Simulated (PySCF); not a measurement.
# XPS shifts beside NMR shieldings

Species: C4H5F3OS.
Numbering: `[CH3:1][CH2:2][S:3][C:4](=[O:5])[C:6]([F:7])([F:8])[F:9]`

Cartesian coordinates in Å at the PBE0-D3(BJ)/def2-TZVP level; atoms count from 1:
```xyz
14
C4H5F3OS angstrom
C     -2.1816   -0.1690    0.4138
C     -1.3163    0.9619   -0.1027
S      0.0390    0.3961   -1.1547
C      1.1726   -0.0477    0.0973
O      1.0096    0.0628    1.2794
C      2.5055   -0.6301   -0.4316
F      2.6771   -1.8586    0.0468
F      3.5202    0.1263   -0.0267
F      2.5369   -0.6929   -1.7629
H     -1.6022   -0.8422    1.0459
H     -2.6118   -0.7454   -0.4069
H     -3.0009    0.2363    1.0129
H     -1.8823    1.6513   -0.7319
H     -0.8677    1.5298    0.7134
```

Binding energies: PySCF 2.14.0, delta-SCF UKS SCAN, pcX-3 on the ionised atom, pcseg-2 elsewhere, spin-free X2C. Shieldings: GIAO B97-2/pcSseg-2, non-relativistic, same geometry.

```csv
atom,isotropic shielding (ppm)
C1,168.5
C2,155.7
C4,-12.3
C6,59.8
```

Question: What are the C 1s binding energies of these atoms?

Answer: 
| atom | environment | C 1s (eV) | isotropic shielding (ppm) |
| --- | --- | --- | --- |
| C1 | methyl carbon | 291.09 | 168.5 |
| C2 | sp3 carbon bound to sulfur | 291.78 | 155.7 |
| C4 | thioester carbonyl carbon | 294.10 | -12.3 |
| C6 | CF3 carbon | 298.32 | 59.8 |

Question: Among the listed atoms, is the one with the highest binding energy also the least shielded?

Answer: No. The highest binding energy is at C6 (298.32 eV, shielding 59.8 ppm), the lowest shielding at C4 (-12.3 ppm, 294.10 eV).

By binding energy: C1 < C2 < C4 < C6. By shielding: C4 < C6 < C2 < C1.

One conformer (not necessarily the lowest) at the PBE0-D3(BJ)/def2-TZVP geometry, without solvent, vibrations or thermal averaging.

Cost: of two timed runs behind this (inputs of 14 atoms), the shorter took 27 s of wall time and the longer 78 s, on 2 threads of AMD EPYC 9R45. Among them: B97-2/pcSseg-2 NMR shielding, 27 s. The hosts were shared with other jobs, which can slow a run.
